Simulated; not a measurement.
`F/C=C(\Cl)BS`, relaxed with RKS PBE-D4/def2-SVP from a rough embedded geometry. The force threshold is 0.03 eV/Å; the program also tests the step.

Total charge 0; spin multiplicity 1.

Start:

```xyz
9

F     1.748   -1.264    1.886
C     0.857   -1.131    0.845
C     0.265    0.053    0.538
Cl    0.552    1.419    1.505
B    -0.761    0.095   -0.642
S    -1.643    1.717   -1.111
H     0.636   -2.059    0.285
H    -1.035   -0.894   -1.274
H    -0.619    2.062   -2.031
```

```
         step  energy (eV)  largest force (eV/Å)  largest move (Å)
            1  -28845.8282                 1.611             0.000
            2  -28845.9486                 0.778             0.081
            3  -28845.9975                 0.280             0.077
            4  -28846.0662                 0.325             0.179
            5  -28846.2090                 0.726             0.195
            6  -28846.3859                 0.908             0.196
            7  -28846.5638                 0.978             0.196
            8  -28846.7071                 0.309             0.200
            9  -28846.7741                 0.133             0.200
10 (rejected)  -28846.7724                 0.281             0.079
           11  -28846.7796                 0.090             0.039
           12  -28846.7813                 0.020             0.035
```

End:

```xyz
9

F     1.482   -1.449    2.012
C     0.800   -1.164    0.909
C     0.312    0.069    0.614
Cl    0.583    1.381    1.740
B    -0.463    0.292   -0.699
S    -1.085    1.927   -1.079
H     0.661   -2.027    0.238
H    -0.639   -0.637   -1.459
H    -1.651    1.606   -2.276
```

It took 18 s on 4 threads of an Arm Neoverse V1 on a shared host, with 0.18 GiB of host memory at the peak.
